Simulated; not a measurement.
Results of a calculation; reference values are marked as such.
Ionisation of neutral radon, [Rn], to Rn+, [Hg] 6p5, under several functionals. Dirac Kohn-Sham, spin-unpolarised, spherical densities, point nucleus; open shells fill j = l - 1/2 first; a radial shooting solver on a logarithmic mesh with Libxc functionals.

functional                                      E(Rn) (hartree)  Exc (hartree)  IE (eV)  -e(HOMO) (eV)  <r> HOMO (bohr)  IE error (eV)
PBE                                                 -23621.3445      -424.4129   10.692          6.788            2.596         -0.057
SOGGA                                               -23614.5682      -417.5786   10.632          6.724            2.590         -0.117
LDA (Slater exchange, Perdew-Wang correlation)      -23609.0203      -411.9837   10.871          6.954            2.595         +0.122
RPBE                                                -23621.9719      -425.0467   10.645          6.745            2.596         -0.104
exchange-only PBE                                   -23616.0615      -419.0679    9.750          5.904            2.645         -0.999
XLYP                                                -23623.7084      -426.7861   10.544          6.645            2.615         -0.204

NIST Atomic Spectra Database: 10.749 eV (measured). Closest: PBE. The Delta-SCF values span 1.12 eV, the total energies 14.69 hartree. The highest occupied level is 6p3/2. Spin polarisation and multiplet splitting are left out, so open shells lie too high by an amount that depends on their filling.

Beside tabulated values, note that spin-unpolarised runs miss the spin-polarisation part of the exchange energy of open shells.

Run times: 12 timed runs behind this needed 0.21 to 0.23 s of wall time each (median 0.22 s), on one thread (processor not recorded).
